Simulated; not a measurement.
Calculated with an electronic-structure code (gas phase, PBE0-D4/def2-TZVP geometries, no zero-point term in ΔE). CCSD(T)/CBS is the MP2 limit (def2-TZVPP, def2-QZVPP) plus CCSD(T) − MP2 in def2-TZVPP, frozen cores. This one scheme is used for every species. One conformer a species, not always the lowest.

Reaction (redistribution): `NB(N)CO` + `C=C[Si](N)(O)Cl` → `NB(Cl)CO` + `C=C[Si](N)(N)O`

```json
{"species": "`NB(N)CO`", "SCS-MP2/def2-TZVPP energy (Eh)": "-251.51526"}
{"species": "`C=C[Si](N)(O)Cl`", "SCS-MP2/def2-TZVPP energy (Eh)": "-958.29420"}
{"species": "`NB(Cl)CO`", "SCS-MP2/def2-TZVPP energy (Eh)": "-655.36311"}
{"species": "`C=C[Si](N)(N)O`", "SCS-MP2/def2-TZVPP energy (Eh)": "-554.43416"}
```

(1) Work out ΔE.

Largest T1 diagnostic among the species: 0.011.

Results:

(1) ΔE = (-655.36311) + (-554.43416) − (-251.51526) − (-958.29420) = 0.01219 Eh = +7.6 kcal/mol. CCSD(T)/CBS gives +8.1 kcal/mol.

In def2-TZVPP, CCSD(T) changes the Hartree–Fock value by −1.2 kcal/mol (the triples alone add −0.2 kcal/mol) and MP2 changes it by −1.0 kcal/mol.

Wall time of a run on species here: PBE0-D4/def2-TZVP vibrational analysis, 2.3 min. It ran on 4 threads (processor not recorded). Development build of the program.
